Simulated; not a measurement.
One change: `O[Si@H](Cl)C[Si@@H](O)F` becomes `O[SiH](O)C[SiH](O)Cl`.

PBE0-D4/def2-TZVP geometries, multiplicity 1. Each molecule was computed in one conformer, which needn't be the lowest.

```tsv
property	`O[Si@H](Cl)C[Si@@H](O)F`
HOMO energy (PBE/def2-TZVPP) / eV	-7.30
HOMO energy (ωB97M-V/def2-TZVPP) / eV	-10.89
HOMO–LUMO gap (PBE0/def2-TZVPP) / eV	9.04
HOMO–LUMO gap (PBE/def2-TZVPP) / eV	6.80
HOMO–LUMO gap (B3LYP/def2-TZVPP) / eV	8.48
LUMO energy (ωB97M-V/def2-TZVPP) / eV	1.86
```

What does the change do to each property? (An estimate is asked.)

The program gave:
| property | `O[SiH](O)C[SiH](O)Cl` | shift |
| --- | --- | --- |
| HOMO energy (PBE/def2-TZVPP) / eV | -7.17 | 0.13 |
| HOMO energy (ωB97M-V/def2-TZVPP) / eV | -10.72 | 0.17 |
| HOMO–LUMO gap (PBE0/def2-TZVPP) / eV | 8.78 | -0.26 |
| HOMO–LUMO gap (PBE/def2-TZVPP) / eV | 6.56 | -0.24 |
| HOMO–LUMO gap (B3LYP/def2-TZVPP) / eV | 8.26 | -0.22 |
| LUMO energy (ωB97M-V/def2-TZVPP) / eV | 1.77 | -0.09 |

With PBE0 the HOMO rises by 0.15 eV and the LUMO falls by 0.11 eV, so the gap narrows by about 0.26 eV. PBE moves the HOMO by 0.13 eV and ωB97M-V by 0.17 eV.

B3LYP here is the variant with VWN-RPA as its local correlation; programs differ in this.

Positive LUMOs are unbound, so they and the gaps depend on the basis.

Wall times of runs on species here (13 to 14 atoms): PBE0-D4/def2-TZVPP single point (2 runs), 6.5 to 9.5 s each; wB97M-V/def2-TZVPP single point (2 runs), 6.5 to 18 s each; PBE0-D4/def2-TZVP relaxation (2 runs), 25 to 84 s each. They ran on one NVIDIA H100 GPU, with 2 threads of AMD EPYC 7R13. The hosts and some GPUs were shared, so the times are rough. The program was a development build.
